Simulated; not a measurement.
The numbers below are computed, except where a source is named.
Question: Isoelectronic series with 46 electrons, all held in the configuration [Kr] 4d10, which need not be the ground one along the series. Level of theory: scalar-relativistic Kohn-Sham, PBE, spin-polarised, spherical densities, finite nucleus; Fermi nuclear charge, rms radius of each element as measured or else 0.836 A^(1/3) + 0.57 fm (a radial shooting solver on a logarithmic mesh with Libxc functionals). Total energies (hartree) and orbital eigenvalues (eV):

| ion | E (hartree) | 4d | 4p | 4s |
|---|---|---|---|---|
| Pd | -5045.79436 | -4.0477 | -51.1991 | -85.3274 |
| Sb5+ | -6475.81451 | -89.6729 | -158.5908 | -205.7455 |
| Ba10+ | -8109.6346 | -229.6352 | -322.2398 | -385.6319 |
| Pm15+ | -9952.3512 | -416.4585 | -534.3423 | -617.4070 |
| Dy20+ | -12010.7488 | -648.3761 | -793.5806 | -900.5832 |
| Lu25+ | -14293.2015 | -924.7585 | -1099.874 | -1236.275 |
| Os30+ | -16809.7260 | -1245.405 | -1453.636 | -1626.445 |
| Tl35+ | -19572.1672 | -1610.330 | -1855.556 | -2073.747 |
| Rn40+ | -22594.4379 | -2019.678 | -2306.532 | -2581.530 |
| Pa45+ | -25894.5362 | -2473.677 | -2807.622 | -3154.139 |
| Cm50+ | -29492.5834 | -2972.626 | -3360.053 | -3796.779 |
| Md55+ | -33414.9795 | -3516.873 | -3965.199 | -4516.196 |
| Rg65+ | -42369.8672 | -4742.882 | -5339.955 | -6221.364 |
| Lv70+ | -47495.8307 | -5425.546 | -6113.151 | -7231.757 |

Estimate the row of Sg60+.

Answer: E (hartree) -37693.8923; 4d -4106.814; 4p -4624.598; 4s -5320.818.

Run times: 15 timed runs behind this took 0.18 to 0.2 s of wall time each (median 0.19 s), on one thread (processor not recorded).
